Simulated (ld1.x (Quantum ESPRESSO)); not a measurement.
# Building the ultrasoft potential for Pu (Z = 94) (PBE, fully relativistic).

- Element: Pu (Z = 94)
- Generator: ld1.x (Quantum ESPRESSO) 7.5
- Type: ultrasoft
- Functional: PBE
- Relativity: fully relativistic
- Frozen core: [Xe] 4f14 5d10
- Valence charge: 16
- Reference configuration: 5f6 6s2 6p6 6d0 7s0 7p0 (charge +2)
- Partial waves: 6s (bound): rcut 2.25, rcutus 2.50 bohr; 7s (bound, empty): rcut 2.25, rcutus 2.50 bohr; 6p (bound): rcut 2.25, rcutus 2.85 bohr; 7p (bound, empty): rcut 2.25, rcutus 2.85 bohr; 6d (bound, empty): rcut 3.10, rcutus 4.15 bohr; 6d channel at 2.05 Ry: rcut 3.10, rcutus 4.15 bohr; 5f (bound): rcut 1.15, rcutus 1.55 bohr; 5f channel at -0.37 Ry: rcut 1.15, rcutus 1.55 bohr
- Local potential: all-electron potential smoothed inside 3.75 bohr (lloc = -1)
- Core correction: a·sin(br)/r model core, default radius (core density twice the valence density)
- Augmentation charge: PSQ, radius 1.10 bohr

Open shells are filled in proportion to 2j + 1 (rel_dist='average').

All-electron outer shells of the reference configuration (PBE, scalar-relativistic, ld1.x):

```tsv
shell	level (eV)	outermost node (bohr)	outermost maximum (bohr)
5p	-236.20	0.39	0.67
5d	-119.20	0.41	0.76
6s	-62.41	0.75	1.29
6p	-35.74	0.85	1.56
5f	-15.21	0.42	0.99
7s	-14.60	1.68	3.18
6d	-13.14	1.03	2.27
7p	-9.71	2.11	4.08
```

(1) Estimate the cutoffs (Ry, on a coarse ladder) from which the occupation-weighted sum of valence levels, in a spherical-Bessel basis at the reference potential, stays within 10 and 1 mRy of its value at 400 Ry.

(2) What does a ghost test show?

(3) Is the overlap operator S = 1 + Σ q|β⟩⟨β| positive definite (Bessel basis up to 400 Ry)?

(4) Which valence shell sets the plane-wave cutoff?

Results:

(1) 70 Ry and 100 Ry.

(2) No extra level below or beside the all-electron valence levels (s, p1/2, p3/2, d3/2, d5/2, f5/2, f7/2 tested).

(3) Yes: its lowest eigenvalue is 0.05 (p1/2 channel).

(4) 5f: its level needs 80 Ry to come within 1 mRy, against 10 Ry for 6s.

Test run stopped at test 1 of 7 (negative rho).

Cost: the calculation behind this took 3.1 s of wall time on one thread (processor not recorded).
